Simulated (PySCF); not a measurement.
C$_{2}$H$_{3}$, doublet, at a GFN2-xTB geometry.

Here is a job for PySCF.
```python
from pyscf import gto, scf, dft

mol = gto.Mole()
mol.atom = '''
    C     0.66801280   -0.25106413    0.02041584
    C    -0.56330933    0.12414455   -0.01579794
    H     1.64284906    0.17713737    0.03734254
    H    -0.88995141    1.16819846   -0.04069879
    H    -1.38111845   -0.58381835   -0.02435116
'''
mol.basis = 'sto-3g'
mol.spin = 1
mol.verbose = 4
mol.build()

mf = dft.UKS(mol)
mf.xc = 'b3lyp'
mf.kernel()
mf.analyze()
```

Problem. What is the computed nuclear repulsion energy (PySCF with B3LYP/STO-3G)?

Solution. 28.7406 Eh

Problem. Estimate the <S^2> that B3LYP/STO-3G returns for this input.

Solution. 0.765

Problem. Predict the total energy from B3LYP/STO-3G.

Solution. -76.9242 Eh

Problem. Predict the HOMO energy from B3LYP/STO-3G.

Solution. -4.58 eV

Problem. What is the computed dipole moment (B3LYP/STO-3G)?

Solution. 0.38 D

These values belong to the state on which the SCF converged, which isn't shown to be the lowest.
